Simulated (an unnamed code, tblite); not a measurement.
CH8BNSi (SMILES BN(C)[SiH3]): the energy, rung by rung

The species is CH8BNSi (12 atoms), meant as a singlet with charge 0. SMILES: `BN(C)[SiH3]`. The shape is that of a PBE0-D4/def2-TZVP optimisation.

```xyz
12

B     0.8898    0.8336    1.1042
N     0.0708    0.1363    0.2150
C    -1.3626   -0.0095    0.4406
Si    0.6929   -0.6178   -1.2373
H     2.0610    0.9241    0.8727
H     0.4048    1.3288    2.0834
H    -1.6434    0.4944    1.3654
H    -1.9380    0.4280   -0.3816
H    -1.6441   -1.0645    0.5209
H     0.3976   -2.0761   -1.2005
H     2.1502   -0.3832   -1.3249
H    -0.0022   -0.0492   -2.4241
```

Each level gives the energy change with the C3–H8 bond stretched from 1.095 to 1.642 Å (eV). The values are calculated.

| level | kind | program | value (eV) |
| --- | --- | --- | --- |
| GFN2-xTB | semi-empirical | tblite | 1.76 |
| HF/6-31G* (spherical functions) (restricted) | Hartree–Fock | unnamed code | 2.25 |
| SVWN5/6-31G* (spherical functions) (restricted) | LDA | unnamed code | 1.80 |
| r2SCAN/6-31G* (spherical functions) (restricted) | meta-GGA | unnamed code | 1.90 |
| r2SCAN0/6-31G* (spherical functions) (restricted) | hybrid meta-GGA | unnamed code | 2.04 |
| B3LYP/6-31G* (Cartesian functions) (restricted) | global hybrid | unnamed code | 1.92 |
| CAM-B3LYP/6-31G* (spherical functions) (restricted) | range-separated hybrid | unnamed code | 2.01 |
| PBE-QIDH/6-31G* (spherical functions) (restricted) | double hybrid | unnamed code | 2.10 |
| MP2/6-31G* (spherical functions) (restricted) | perturbation theory | unnamed code | 2.04 |
| BCCD(T)/6-31G* (spherical functions) (restricted) | coupled cluster or CI | unnamed code | 1.86 |

The first shape isn't each level's own minimum. The values span 1.76 to 2.25 eV.

Wall-clock times with 12 atoms in the input: unnamed code (17 runs), 2.2 to 16 s each on one thread of Arm Neoverse V1. The times give a sense of scale. The hosts were shared, and the unnamed code was a development build.
